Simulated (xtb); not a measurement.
Someone meant to run GFN2-xTB run with xtb on C5H9O, doublet, geometry from GFN2-xTB, atoms displaced at random by about 0.06 Å a coordinate.

xtb was given this input:
```
$ xtb mol.xyz --gfn 2 --chrg 0 --uhf 1 --opt --iterations 3 --json

# file mol.xyz
15

C      2.62063348    -0.33567158    -0.20456775
C      1.36443231     0.03934178    -0.54627422
C      0.37513350    -0.20835324     0.63302376
C     -1.06736627     0.30977889     0.26356858
C     -1.99252055    -0.77424548    -0.38460152
O     -1.21093542     1.47419499     0.29464023
H      3.27804939     0.13304276     0.42635580
H      2.88467814    -1.64639245    -0.23186750
H      0.95129175    -0.59212135    -1.44933976
H      1.29587233     1.00838780    -0.72018814
H      0.20967214    -1.23560774     0.92543806
H      0.68536964     0.32413839     1.52574129
H     -2.82991429    -0.19578049    -0.79113132
H     -1.47650660    -1.46780916    -1.08309971
H     -2.31569169    -1.33675980     0.44687055
```

It wrote (shortened):

```
          :  Broyden damping             0.4000000          :
          :  net charge                          0          :
          :  unpaired electrons                  1          :
          ...................................................

 iter      E             dE          RMSdq      gap      omega  full diag
   1    -19.4269098 -0.194269E+02  0.396E+00    2.78       0.0  T
   2    -19.4763263 -0.494165E-01  0.215E+00    2.12       1.0  T
   3    -19.4803300 -0.400370E-02  0.134E+00    2.24       1.0  T

   *** convergence criteria cannot be satisfied within 3 iterations ***

         #    Occupation            Energy/Eh            Energy/eV
      -------------------------------------------------------------
         1        2.0000           -0.7229535             -19.6726
       ...           ...                  ...                  ...
        12        2.0000           -0.4886774             -13.2976
        13        2.0000           -0.4865036             -13.2384
        14        2.0000           -0.4747161             -12.9177
        15        2.0000           -0.4660741             -12.6825
        16        2.0000           -0.4288975             -11.6709
ERROR STOP

Error termination. Backtrace:
        17        2.0000           -0.3973045             -10.8112
        18        1.0000           -0.3219984              -8.7620 (HOMO)
        19                         -0.2397037              -6.5227 (LUMO)
        20                         -0.0747895              -2.0351
        21                          0.0210556               0.5730
        22                          0.0554557               1.5090
        23                          0.0885986               2.4109
       ...                                ...                  ...
        33                          0.7262546              19.7624
      -------------------------------------------------------------
                  HL-Gap            0.0822947 Eh            2.2394 eV
             Fermi-level           -0.3202512 Eh           -8.7145 eV

########################################################################
[ERROR] Program stopped due to fatal error
-3- Single point calculation terminated
-2- xtb_calculator_singlepoint: Electronic structure method terminated
-1- scf: Self consistent charge iterator did not converge
########################################################################

abnormal termination of xtb
```

Question: What went wrong, and how is it mended?

Answer: --iterations 3 is too few SCF cycles. The run doesn't converge: `-1- scf: Self consistent charge iterator did not converge`. Mend: leave the default.
```diff
-$ xtb mol.xyz --gfn 2 --chrg 0 --uhf 1 --opt --iterations 3 --json
+$ xtb mol.xyz --gfn 2 --chrg 0 --uhf 1 --opt --json
```
The mended run converges to -19.26163 Eh.
